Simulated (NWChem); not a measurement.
```json
[
 {"": "A", "SMILES": "O=C/C=N/[SiH3]", "formula": "C2H5NOSi", "geometry optimised at": "B3LYP/6-31G* (spherical d)"},
 {"": "B", "SMILES": "N[Si]Cl", "formula": "SiNH2Cl, singlet", "geometry optimised at": "PBE0/def2-SVP"},
 {"": "C", "SMILES": "Cl/C=C\\[SiH3]", "formula": "C2H5ClSi", "geometry optimised at": "PBE0/def2-SVP"},
 {"": "D", "SMILES": "[Au](<-[OH2])[O]C", "formula": "CH5AuO2", "geometry optimised at": "PBE0/def2-SVP"}
]
```

Problem. Rank by dipole moment, lowest first, as NWChem gives it at CAM-B3LYP/def2-SVP; def2 core potentials past Kr. Flexible species stand in one conformer each, which need not be the lowest.

Solution. C (1.33 D), A (2.01 D), B (2.83 D), D (6.39 D)
